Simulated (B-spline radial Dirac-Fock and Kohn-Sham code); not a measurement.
**Electron momentum distribution of Fm⁴⁰⁺: Compton profiles**

System: fermium as Fm⁴⁰⁺ in the configuration 1s2 2s2 2p6 3s2 3p6 3d10 4s2 4p6 4d10 4f14.

Input file task.json (cfg lists n, l and occupation; rrms is the nuclear radius in fm):

```json
{"items": [{
  "Z": 100,
  "q": 40,
  "cfg": [[1, 0, 2], [2, 0, 2], [2, 1, 6], [3, 0, 2], [3, 1, 6], [3, 2, 10], [4, 0, 2], [4, 1, 6], [4, 2, 10], [4, 3, 14]],
  "A": 257,
  "rrms": 5.8852,
  "do": ["scatter"],
  "s": [0.0, 0.05, 0.1, 0.15, 0.2, 0.25, 0.3, 0.35, 0.4, 0.45, 0.5, 0.6, 0.7, 0.8, 0.9, 1.0, 1.1, 1.2, 1.4, 1.6, 1.8, 2.0, 2.5, 3.0, 3.5, 4.0, 5.0, 6.0],
  "pz": [0, 0.1, 0.14, 0.21, 0.3, 0.44, 0.63, 0.92, 1.3, 1.9, 2.8, 4.0, 5.8, 8.4, 12.0, 18.0, 25.0, 37.0, 53.0, 77.0, 110.0],
  "hv_scatter": [5000, 8047.8, 10000, 17479.3, 30000, 50000, 200000, 1000000]
}]}
```

Run with: `python xray_run.py task.json out`

The computed values come from a radial B-spline solver: the impulse approximation on Dirac-Fock densities. pz is in atomic units of momentum; subshell profiles are per electron, for a selection of subshells; open shells are spread over both j values by their weights.

| pz | J total | J 3s1/2 | J 4d3/2 | J 4d5/2 | J 4f7/2 |
| --- | --- | --- | --- | --- | --- |
| 0 | 2.299 | 0.0513 | 0.0498 | 0.0513 | 0.0390 |
| 0.63 | 2.295 | 0.0510 | 0.0498 | 0.0513 | 0.0390 |
| 0.92 | 2.289 | 0.0507 | 0.0498 | 0.0513 | 0.0390 |
| 1.3 | 2.279 | 0.0502 | 0.0498 | 0.0513 | 0.0390 |
| 1.9 | 2.255 | 0.0490 | 0.0497 | 0.0512 | 0.0390 |
| 2.8 | 2.201 | 0.0464 | 0.0496 | 0.0510 | 0.0390 |
| 4 | 2.089 | 0.0418 | 0.0486 | 0.0498 | 0.0389 |
| 5.8 | 1.841 | 0.0334 | 0.0433 | 0.0439 | 0.0378 |
| 8.4 | 1.390 | 0.0212 | 0.0279 | 0.0270 | 0.0322 |
| 12 | 0.8654 | 0.00956 | 0.00909 | 0.00818 | 0.0192 |
| 18 | 0.4262 | 0.00405 | 0.00228 | 0.00238 | 0.00536 |
| 25 | 0.2167 | 0.00376 | 0.00200 | 0.00200 | 0.00104 |
| 37 | 0.08586 | 0.00151 | 0.000670 | 0.000586 | 7.28e-05 |
| 53 | 0.03320 | 0.000220 | 0.000108 | 8.21e-05 | 3.64e-06 |
| 77 | 0.01202 | 0.000119 | 9.53e-06 | 6.05e-06 | < 1e-6 |
| 110 | 0.004549 | 8.24e-05 | < 1e-6 | < 1e-6 | < 1e-6 |

J(0) = 2.299. The 4f7/2 subshell gives the largest part, 14 %.

Mean momentum ⟨p⟩ by subshell (a.u.): 1s1/2 132, 2s1/2 46.8, 2p1/2 60.3, 2p3/2 45.7, 3s1/2 22.9, 3p1/2 27.1, 3p3/2 22.8, 3d3/2 27.3, 3d5/2 26.1, 4s1/2 12.5, 4p1/2 14.1, 4p3/2 12.4, 4d3/2 14.0, 4d5/2 13.5, 4f5/2 15.1, 4f7/2 14.8.
